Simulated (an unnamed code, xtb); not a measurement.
## CH2BOZn: 4 structures ranked

4 gas-phase structures of CH2BOZn, found in a search over its isomers (lower ones may exist). Each was relaxed with GFN2-xTB:

A. `O=B[CH][ZnH]`, a doublet
B. the doublet with the links of `B[C](=O)[Zn]`
C. the doublet with the links of `O=B[CH2][Zn]`
D. a doublet given by its coordinates

D (Å):

```xyz
6

C     0.0546    1.5173   -2.1658
B     0.2731    0.4926   -1.1731
O    -0.0535    2.3655   -2.9713
Zn   -1.9405   -0.1493   -0.9785
H     0.6902   -0.5427   -1.5466
H     0.4174    0.8457   -0.0593
```

Close contacts (Å): C1–B2 1.44, C1–O3 1.17, B2–Zn4 2.31, B2–H5 1.18, B2–H6 1.18.

Problem. Estimate their order in r2SCAN-D4/def2-SVP energy at these geometries, lowest first.

Solution. Calculated order at r2SCAN-D4/def2-SVP: C (0.0), A (73.1), D (151.0), B (241.6) kJ/mol.

Energies above the lowest of each column, in kJ/mol; the last columns are at PBE0-D3(BJ)/def2-SVP geometries and were run for some of them only (a dash: not run or not comparable):

| structure | GFN2-xTB | HF/STO-3G | r2SCAN-D4/def2-SVP | PBE0-D3(BJ)/def2-SVP | CCSD(T)/def2-SVP + ΔMP2/def2-TZVPP |
| --- | --- | --- | --- | --- | --- |
| C | 0.0 | 0.0 | 0.0 | 0.0 | 0.0 |
| A | 125.5 | 192.2 | 73.1 | 101.7 | 98.9 |
| D | 140.2 | 244.0 | 151.0 | – | – |
| B | 154.7 | 355.1 | 241.6 | – | – |

Every level run on C puts it lowest or level with the lowest. Some further structures that were screened fall inside this span and aren't listed. Flexible structures stand in one conformer each, not always the lowest. Frequencies (PBE0-D3(BJ)/def2-SVP) were run for A, C alone. Open shells are spin-unrestricted, some with notable spin contamination. ΔMP2 is the change of the MP2 energy from the smaller to the larger basis.

Over these structures GFN2-xTB departs from r2SCAN-D4/def2-SVP by 37.8 kJ/mol on average once a common shift is removed. The r2SCAN-D4/def2-SVP energy: about 2.2 s on a shared host (unnamed code, xtb 6.7.1).

Hardware for the timed runs behind this: 2 threads of Arm Neoverse V2. The machines were shared, and the unnamed code was a development build.
